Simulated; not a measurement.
Reactions of CH₅BOS (`COBS`).

Isolated molecules relaxed with PBE0-D4/def2-TZVP; ΔE leaves out vibrations. CBS: MP2 limit from def2 TZ/QZ plus the TZ coupled-cluster correction, frozen cores. This one scheme is used for every species. Functionals use def2-TZVPP. For Br outer-core shells are correlated without core-valence functions, which leaves a few kJ/mol of doubt a bond. Scalar relativity is left out up to krypton. Each species was taken in one conformer, which may not be the lowest.

```
                                           reaction  ωB97M-V (kJ/mol)  CCSD/CBS(def2) (kJ/mol)  PBE0-D4 (kJ/mol)  HF/CBS(def2) (kJ/mol)  CCSD(T)/CBS(def2) (kJ/mol)
                  `COBS` + `BOCO` → `CBOCO` + `OBS`              -103                     -103              -105                    -89                        -103
        `COBS` + `CNC(C)=O` → `CC(=O)N(C)C` + `OBS`               -20                      -19               -21                     -3                         -22
      `COBS` + `CC[SiH2]O` → `COB(O)S` + `CC[SiH3]`               -31                      -27               -34                    -26                         -28
          `COBS` + `CCB(S)Br` → `COB(S)Br` + `CCBS`                 6                        7                 6                      5                           7
              `COBS` + `C=CCl` → `C=C(Cl)BOC` + H₂S                44                       44                48                     45                          44
`COBS` + `C=C=[CH][ZnH]` → `CO[BH][ZnH]` + `C=C=CS`               163                      164               161                    174                         163
```

Largest T1 diagnostic: 0.016, for `CO[BH][ZnH]`.

Wall times of runs on species here (3 to 15 atoms): PBE0-D4/def2-TZVPP single point (18 runs), 0.25 to 11 s each on 2 to 4 threads, plus one NVIDIA H100 GPU for one of the runs; PBE0-D4/def2-TZVP vibrational analysis (15 runs), 2.9 s to 5.4 min each on 2 to 4 threads, plus one NVIDIA H100 GPU for one of the runs. They ran on various AMD EPYC, Arm Neoverse and Intel Xeon processors (where recorded). Some hosts and some GPUs were shared with other jobs. The program was a development build.
